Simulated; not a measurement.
ClCu, triplet, geometry from GFN2-xTB (such geometries of metal compounds can be far from the true shape) (the multiplicity is a formal guess; the real ground state of CuCl is a closed-shell singlet, so the triplet is an excited state); HF/STO-3G run with an electronic-structure code.

This input is right and runs as meant.

Input for the program:
Input:
```yaml
crystal:
  periodic: [false, false, false]
  atoms:
    - {symbol: Cu, position_ang: [-0.00000000, -0.00000000, -0.78379974]}
    - {symbol: Cl, position_ang: [0.00000000, 0.00000000, 1.33707015]}
basis:
  gaussian:
    orbitals: STO-3G
hamiltonian:
  xc: hf
magnetization: {spin_polarized: true, initial_magnetization: 2}
```

It converges to -2075.15456 Eh.

Edit:
```diff
   xc: hf
-magnetization: {spin_polarized: true, initial_magnetization: 2}
```

### Question
What happens when this is run?

### Answer
The magnetization block was left out for an open shell. The run ends without an error, but with the wrong result: -2074.96259 Eh against -2075.15456 Eh for the correct input (120.5 kcal/mol). Signs: <S^2> 0.00 in place of 2.00. The result is wrong in that the triplet was asked for. These HF/STO-3G runs put the singlet above the triplet, the reverse of the order in real CuCl.

Edit:
```diff
 magnetization: {spin_polarized: true, initial_magnetization: 2}
+accuracy: tight
```

### Question
Predict the outcome of the edited job.

### Answer
accuracy has a value that isn't offered. The program stops before any SCF cycle: `Error: YAML parse error: error: line 12 column 1: unknown variant 'tight', expected one of low, medium, high`.

Edit:
Input:
```diff
   gaussian:
-    orbitals: STO-3G
+    orbitals_basis: STO-3G
 hamiltonian:
```

### Question
What happens when this is run?

### Answer
A key is misspelt. The program stops before any SCF cycle: `Error: YAML parse error: error: line 8 column 5: unknown field 'orbitals_basis', expected one of orbitals, fitting, final_grid, nuclear_model, ghost_atoms, point_charges, symmetry_tolerance_ang, pivot_positions_ang, initial_orbitals, maximum_overlap, occupatio`.

Edit:
```diff
   atoms:
-    - {symbol: Cu, position_ang: [-0.00000000, -0.00000000, -0.78379974]}
+    - {symbol: Cu, position_ang: [0.00000000, 0.00000000, 0.70080918]}
```

### Question
Predict the outcome of the edited job.

### Answer
Two atoms were placed far too close. The run ends without an error, but with the wrong result: -2057.27757 Eh against -2075.15456 Eh for the correct input (17.88 Eh).
